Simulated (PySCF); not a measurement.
The group X on NC-X is varied. Isolated molecules, 0 K electronic values unless said otherwise. One relaxed conformer stands for each flexible species; it need not be the lowest. Strings in code marks are SMILES.

The numbers are results of B3LYP-D3(BJ)/def2-TZVP run with PySCF 2.14.0, not measurements. All candidates: neutral, multiplicity 1. B3LYP has the VWN-RPA correlation part, as in Gaussian. Excitations are Tamm–Dancoff values on a coarser integration grid. The basis has no diffuse functions, so Rydberg states are missing or too high.

```yaml
HOMO–LUMO gap: 6.77 eV
HOMO: -8.05 eV
T1 excitation (TDA): 4.87 eV
```

**Question.** Identify which member has these values.
A. `N#[C][AlH2]`
B. `N#CS`
C. `CSC#N`
D. `CC(=O)C#N`

**Answer.** B, `N#CS`. The others give `CC(=O)C#N`: 5.78 eV, -8.55 eV, 3.40 eV; `CSC#N`: 6.33 eV, -7.44 eV, 4.52 eV; `N#[C][AlH2]`: 6.27 eV, -9.05 eV, 4.72 eV
